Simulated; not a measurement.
The numbers below are computed, except where a source is named.
Ta63+, configuration [He] 2s1 2p6 3p1 (not the ground configuration).

Level of theory: Dirac Kohn-Sham, BLYP, spin-unpolarised, spherical densities, finite nucleus; open shells are shared between the two j in proportion to 2j + 1; Fermi nuclear charge, rms radius 5.3507 fm (a radial shooting solver on a logarithmic mesh with Libxc functionals).

Energy parts (eV):
part                      energy
total                 -282226.09
kinetic                324485.66
electron-nucleus      -623352.31
Hartree                 20121.70
exchange-correlation    -3481.14

Orbitals (lengths in bohr, moments of r in powers of bohr):
\begin{tabular}{lrrrrrr}
orbital & occ. & eigenvalue (eV) & <1/r> & <r^4> & <r^2> & small-component weight \\ \hline
1s1/2 & 2 & -73036.35 & 85.49 & 6.163e-07 & 0.0004774 & 7.57e-02 \\
2s1/2 & 1 & -16878.10 & 21.19 & 0.00008474 & 0.007019 & 1.77e-02 \\
2p1/2 & 2 & -16473.57 & 21.10 & 0.00005031 & 0.004985 & 1.77e-02 \\
2p3/2 & 4 & -15143.18 & 17.86 & 0.00007121 & 0.006087 & 1.62e-02 \\
3s1/2 & 0 & -7019.153 & 8.690 & 0.002181 & 0.03859 & 7.19e-03 \\
3p1/2 & 0.333333 & -6880.438 & 8.624 & 0.001798 & 0.03431 & 7.12e-03 \\
3p3/2 & 0.666667 & -6513.121 & 7.724 & 0.002248 & 0.03859 & 6.71e-03 \\
3d3/2 & 0 & -6347.558 & 7.600 & 0.001276 & 0.02785 & 6.51e-03 \\
3d5/2 & 0 & -6257.183 & 7.383 & 0.001369 & 0.02899 & 6.40e-03 \\
4p1/2 & 0 & -3764.597 & 4.571 & 0.02177 & 0.1248 & 3.73e-03 \\
4p3/2 & 0 & -3619.034 & 4.203 & 0.02570 & 0.1361 & 3.55e-03 \\
4f5/2 & 0 & -3464.117 & 4.049 & 0.01130 & 0.08712 & 3.41e-03 \\
4f7/2 & 0 & -3447.874 & 4.010 & 0.01160 & 0.08842 & 3.39e-03 \\
\end{tabular}

The highest occupied level is 3p3/2 at -6513.1 eV. The configuration is held as typed, so some empty levels lie below it. Summed over all electrons, <r^2> = 0.07946 bohr^2, which gives a Langevin (diamagnetic) susceptibility term of -0.0629 x 10^-6 cm^3/mol. The electron density at the nucleus is 1.194e+06 e/bohr^3. The density falls to 0.001 e/bohr^3 at r = 0.51 bohr.

Run time: the calculation behind this needed 0.06 s of wall time on one thread (processor not recorded).
